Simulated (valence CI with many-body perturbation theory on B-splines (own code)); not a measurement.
## Level structure of Fm19+

Computed by valence CI with perturbative core correlation (CI+MBPT): three valence electrons over a frozen Dirac-Fock core [Xe] 4f14 5d10, radial functions for each j: 7 s, 7 p, 7 d, 7 f, 4 g, 2 h, with the one-electron correlation potential Σ1, the two-electron term Σ2, the three-electron term Σ3, Breit, model QED; selected CI, second order for the rest, scaled by the run's own slope (own B-spline code, finite nucleus).

No measured spectrum was set against this ion. As an estimate, terms of the open shell hold to a few per cent of their energy, and close levels can change places; configurations with another count of f electrons can be misplaced by thousands of cm⁻¹. Excitations out of the core, of the other parity, are not computed and may begin above about 115 eV (a cautious bound); beyond it only levels of the ground parity were kept, without lifetimes.

Levels 91 to 135 of 203, with energies above the lowest level, (5f5/2 6s^2) J=5/2. "Leading %" is the weight of the configuration and term that name the level; weights of strongly mixed levels are sums over their largest components and can fall short. In the jj column 3d3/2^4 stands for four electrons in 3d with j = 3/2.

```csv
No.,Configuration,Term,J,E (cm⁻¹),Leading %,g,Leading jj
91,5f3,2F°,5/2,473600,69,0.912,5f5/2 5f7/2^2 (57 %)
92,5f3,2F°,7/2,474650,73,1.116,5f7/2^3 (64 %)
93,5f2.6p,4P°,1/2,475790,43,1.638,5f5/2 5f7/2 6p1/2 (99 %)
94,5f3,2F°,5/2,481060,25,1.042,5f5/2 5f7/2 6p1/2 (65 %)
95,5f2.6p,2F°,7/2,485440,32,1.188,5f7/2^2 6p1/2 (97 %)
96,5f2.6p,4D°,3/2,490030,38,1.296,5f5/2 5f7/2 6p1/2 (93 %)
97,5f2.6p,2H°,11/2,491120,48,1.040,5f5/2 5f7/2 6p1/2 (49 %)
98,5f2.6p,2G°,9/2,491310,33,1.083,5f7/2^2 6p1/2 (97 %)
99,5f2.6p,2K°,13/2,494480,40,1.039,5f7/2^2 6p1/2 (75 %)
100,5f.6s.6p,4F,7/2,502290,43,1.139,5f5/2 6s 6p3/2 (98 %)
101,5f.6s.6p,4F,5/2,503890,47,1.049,5f5/2 6s 6p3/2 (99 %)
102,5f2.6p,2P°,3/2,505070,29,1.415,5f7/2^2 6p1/2 (93 %)
103,5f2.6p,2F°,5/2,508160,34,1.124,5f7/2^2 6p1/2 (92 %)
104,5f.6s.6p,4D,3/2,509420,63,0.928,5f5/2 6s 6p3/2 (99 %)
105,5f.6s.6p,4G,9/2,512030,53,1.203,5f5/2 6s 6p3/2 (79 %)
106,5f.6s.6p,4D,1/2,514080,100,-0.005,5f5/2 6s 6p3/2 (100 %)
107,5f.6s.6p,4G,11/2,531140,100,1.272,5f7/2 6s 6p3/2 (100 %)
108,5f.6s.6p,2F,5/2,532200,57,0.991,5f5/2 6s 6p3/2 (58 %)
109,5f.6s.6p,2F,7/2,533100,42,1.214,5f7/2 6s 6p3/2 (98 %)
110,5f.6s.6p,2G,9/2,536530,63,1.192,5f7/2 6s 6p3/2 (79 %)
111,5f.6p2,2F°,5/2,540880,38,0.853,5f5/2 6p1/2^2 (95 %)
112,5f2.6p,2P°,1/2,544290,85,0.662,5f7/2^2 6p1/2 (89 %)
113,5f.6s.6p,2D,3/2,545410,59,0.840,5f5/2 6s 6p3/2 (52 %)
114,5f.6s.6p,2G,7/2,546070,71,0.947,5f5/2 6s 6p3/2 (96 %)
115,5f.6s.6p,2F,5/2,546420,48,1.034,5f7/2 6s 6p3/2 (59 %)
116,5f.6s.6p,2D,3/2,558370,97,0.801,5f7/2 6s 6p3/2 (52 %)
117,5f.6s.6p,2F,7/2,565770,64,1.103,5f7/2 6s 6p3/2 (96 %)
118,5f.6s.6p,2G,9/2,571610,82,1.129,5f7/2 6s 6p3/2 (98 %)
119,5f.6p2,2F°,7/2,572680,34,1.144,5f7/2 6p1/2^2 (95 %)
120,5f.6s.6p,2D,5/2,575580,76,1.182,5f7/2 6s 6p3/2 (94 %)
121,6s.6p2,4P,3/2,592540,90,1.655,6s 6p1/2 6p3/2 (98 %)
122,6s.6p2,2D,5/2,616500,55,1.353,6s 6p1/2 6p3/2 (93 %)
123,6s.6p2,2D,3/2,640700,61,0.991,6s 6p1/2 6p3/2 (95 %)
124,6s.6p2,2P,1/2,641210,70,1.245,6s 6p1/2 6p3/2 (98 %)
125,5f2.6p,4H°,7/2,682060,35,0.866,5f5/2^2 6p3/2 (98 %)
126,5f2.6p,4H°,9/2,683820,34,0.912,5f5/2^2 6p3/2 (94 %)
127,5f2.6p,4I°,11/2,692890,34,1.022,5f5/2^2 6p3/2 (86 %)
128,5f2.6p,4G°,5/2,693370,73,0.674,5f5/2^2 6p3/2 (98 %)
129,5f2.6p,4D°,1/2,694340,72,0.205,5f5/2^2 6p3/2 (94 %)
130,5f2.6p,4F°,3/2,694520,36,0.831,5f5/2^2 6p3/2 (92 %)
131,5f2.6p,4G°,7/2,702600,27,1.013,5f5/2^2 6p3/2 (83 %)
132,5f2.6p,4F°,5/2,703400,44,1.007,5f5/2^2 6p3/2 (76 %)
133,5f2.6p,4G°,9/2,706950,39,1.049,5f5/2 5f7/2 6p3/2 (98 %)
134,5f2.6p,2H°,11/2,707790,41,1.088,5f5/2 5f7/2 6p3/2 (91 %)
135,5f2.6p,4I°,13/2,711690,66,1.127,5f5/2 5f7/2 6p3/2 (93 %)
```

Cost: the run behind this took 1.9 min (wall time) on one thread of Intel Xeon at 2.3 GHz. The host was shared with other jobs.
